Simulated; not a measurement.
Program: an electronic-structure code.

The input (input.yaml):

```yaml
crystal:
  periodic: [false, false, false]
  atoms:
    - { symbol: Al, position_ang: [-0.785319, 0.281145, -1.361862] }
    - { symbol: H, position_ang: [-0.536593, -1.141774, -0.583909] }
    - { symbol: Cl, position_ang: [0.330671, 0.356342, -3.178663] }
    - { symbol: Cl, position_ang: [-2.860953, 0.751327, -1.472998] }
    - { symbol: H, position_ang: [0.581282, 0.603714, 0.902503] }
    - { symbol: F, position_ang: [-0.020689, 1.374239, -0.204405] }
    - { symbol: H, position_ang: [0.299155, -0.979414, 0.726398] }
    - { symbol: "N", position_ang: [0.79955, -0.331722, 1.402755] }
    - { symbol: H, position_ang: [0.390615, -0.382068, 2.338838] }
    - { symbol: H, position_ang: [1.80228, -0.531788, 1.431245] }
basis:
  gaussian: { orbitals: def2-SVP }
hamiltonian:
  xc: b3lyp
  dispersion: d4
neb:
  order_check: false
  images: 0
  f_tol: 0.03
  max_iterations: 8
  final_atoms:
    - { symbol: Al, position_ang: [-0.77953211, 0.63169436, -1.27101985] }
    - { symbol: H, position_ang: [-1.25922063, -1.06997938, -0.02193848] }
    - { symbol: Cl, position_ang: [0.93317107, -0.02018818, -2.27800305] }
    - { symbol: Cl, position_ang: [-2.68943956, 0.31313527, -2.05379202] }
    - { symbol: H, position_ang: [0.83804062, 0.69259084, 1.34684932] }
    - { symbol: F, position_ang: [-0.58402767, 1.74380469, -0.04852303] }
    - { symbol: H, position_ang: [-0.60466086, -0.87076786, 0.33768291] }
    - { symbol: "N", position_ang: [1.44370107, -0.1161302, 1.47284439] }
    - { symbol: H, position_ang: [0.93978175, -0.85906666, 1.95175521] }
    - { symbol: H, position_ang: [1.7621853, -0.44509189, 0.5640466] }
  initial_path:
    images:
      - { positions_ang: [[-0.785319, 0.281145, -1.361862], [-0.536593, -1.141774, -0.583909], [0.330671, 0.356342, -3.178663], [-2.860953, 0.751327, -1.472998], [0.581282, 0.603714, 0.902503], [-0.020689, 1.374239, -0.204405], [0.299155, -0.979414, 0.726398], [0.79955, -0.331722, 1.402755], [0.390615, -0.382068, 2.338838], [1.80228, -0.531788, 1.431245]] }
      - { positions_ang: [[-0.8108253, 0.29406123, -1.40786458], [-0.50651827, -1.15734856, -0.52585583], [0.3613918, 0.33122373, -3.14813774], [-2.8614595, 0.73944076, -1.44497768], [0.56592586, 0.65019413, 0.87478996], [-0.0049604, 1.40714966, -0.16729648], [0.25698159, -0.98810585, 0.65675148], [0.80291007, -0.33886696, 1.40192609], [0.39514367, -0.39725919, 2.33370821], [1.8014095, -0.54048796, 1.42685859]] }
      - { positions_ang: [[-0.83633161, 0.30697746, -1.45386716], [-0.47644355, -1.17292311, -0.46780265], [0.39211261, 0.30610547, -3.11761249], [-2.86196601, 0.72755452, -1.41695737], [0.55056971, 0.69667425, 0.84707691], [0.01076819, 1.44006032, -0.13018797], [0.21480819, -0.9967977, 0.58710495], [0.80627014, -0.34601191, 1.40109718], [0.39967233, -0.41245038, 2.32857842], [1.800539, -0.54918792, 1.42247218]] }
      - { positions_ang: [[-0.86183791, 0.3198937, -1.49986975], [-0.44636882, -1.18849767, -0.40974948], [0.42283341, 0.2809872, -3.08708723], [-2.86247251, 0.71566828, -1.38893705], [0.53521357, 0.74315438, 0.81936387], [0.02649679, 1.47297098, -0.09307945], [0.17263478, -1.00548954, 0.51745843], [0.8096302, -0.35315687, 1.40026828], [0.404201, -0.42764158, 2.32344862], [1.79966849, -0.55788789, 1.41808577]] }
      - { positions_ang: [[-0.88734421, 0.33280993, -1.54587233], [-0.4162941, -1.20407222, -0.3516963], [0.45355421, 0.25586893, -3.05656198], [-2.86297901, 0.70378204, -1.36091674], [0.51985742, 0.78963451, 0.79165082], [0.04222539, 1.50588164, -0.05597093], [0.13046137, -1.01418139, 0.44781191], [0.81299027, -0.36030183, 1.39943937], [0.40872967, -0.44283277, 2.31831883], [1.79879799, -0.56658785, 1.41369936]] }
      - { positions_ang: [[-0.86039119, 0.40753104, -1.47715921], [-0.62702573, -1.17054901, -0.26925685], [0.57345843, 0.18685465, -2.86192225], [-2.81959415, 0.60612035, -1.53413556], [0.59940322, 0.76537359, 0.93045045], [-0.11433788, 1.56536241, -0.05410896], [-0.05331918, -0.97832801, 0.42027966], [0.97066797, -0.29925892, 1.41779062], [0.54149269, -0.54689124, 2.22667793], [1.78964482, -0.53621386, 1.20128617]] }
      - { positions_ang: [[-0.83343816, 0.48225214, -1.40844609], [-0.83775736, -1.1370258, -0.18681739], [0.69336264, 0.11784038, -2.66728252], [-2.77620928, 0.50845866, -1.70735438], [0.67894902, 0.74111268, 1.06925007], [-0.27090114, 1.62484317, -0.05224698], [-0.23709974, -0.94247463, 0.39274741], [1.12834567, -0.23821601, 1.43614188], [0.67425571, -0.65094971, 2.13503702], [1.78049165, -0.50583987, 0.98887298]] }
      - { positions_ang: [[-0.80648514, 0.55697325, -1.33973297], [-1.048489, -1.10350259, -0.10437793], [0.81326685, 0.0488261, -2.47264279], [-2.73282442, 0.41079696, -1.8805732], [0.75849482, 0.71685176, 1.2080497], [-0.4274644, 1.68432393, -0.05038501], [-0.4208803, -0.90662124, 0.36521516], [1.28602337, -0.1771731, 1.45449314], [0.80701873, -0.75500819, 2.04339612], [1.77133847, -0.47546588, 0.77645979]] }
      - { positions_ang: [[-0.77953211, 0.63169436, -1.27101985], [-1.25922063, -1.06997938, -0.02193848], [0.93317107, -0.02018818, -2.27800305], [-2.68943956, 0.31313527, -2.05379202], [0.83804062, 0.69259084, 1.34684932], [-0.58402767, 1.74380469, -0.04852303], [-0.60466086, -0.87076786, 0.33768291], [1.44370107, -0.1161302, 1.47284439], [0.93978175, -0.85906666, 1.95175521], [1.7621853, -0.44509189, 0.5640466]] }
```

Launched with:

```bash
$ dft run input.yaml --threads 2 --pin off --max-ram 3072MiB --backend cpu --events-out ev --progress --plain --runs-dir out
```

Problem. What happens when this is run?

Solution. The program refused the input.

```
Error: 2 input errors — fix all and re-run
  1. invalid value for `neb.images`: must be ≥ 1; got 0
  2. invalid value for `neb.initial_path`: its number of entries is 9 where neb.images is 0 — a listed band holds both endpoints and every movable image in path order, neb.images + 2 = 2 entries, and is never re-spaced: set neb.images to 7, or list 2 entries
```

Timing: the B3LYP-D4/def2-SVP path search behind this (10 atoms in its input) lasted 0.03 s of wall time on 2 threads of Intel Xeon Platinum 8488C (Sapphire Rapids). The host was shared, and the program was a development build.
